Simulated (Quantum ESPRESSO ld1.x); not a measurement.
One sound ld1.x (Quantum ESPRESSO 7.5) input for the fermium ion Fm2+ gives E = -34716.148 hartree in 31 iterations:

```
 &input
    zed=100.0,
    iswitch=1,
    rel=1,
    dft='PZ',
    config='[Rn] 5f12',
    prefix='ld1',
    max_out_wfc=37,
    file_charge='ld1.rho',
 /
```

Changed or added lines, one case at a time, and what came of them:

- dx=0.001: refused. The program stops in do_mesh with "ndmx is too small": the mesh holds 3500 points at most, so dx, xmin and rmax must fit that.
- beta=0.001: not converged. So little new potential is mixed in that the limit of 200 iterations comes first; the energy is off by +2.692 hartree.
- config='[Pd] 5f12': refused. The program stops in el_config with "wrong core: Pd": the cores known are He, Ne, Ar, Kr, Xe, Hg and Rn.
- config='[Rn] 5f12 5g1': refused. The program stops in el_config with "l not found:G": the config string knows s, p, d and f alone.
- relpert=.true.: refused. The program stops in ld1_readin with "perturbative SO-splitting for AE calculations with rel=0 only": the perturbative correction needs rel = 0.
- tr2=1e-1: inaccurate. The cycle stops early, after 7 iterations, and the energy is off by -6.741 hartree against the sound run.
- config='[Rn] 5f12 2d1': refused. The program stops in el_config with "main/angular quantum number mismatch": l must be smaller than n.
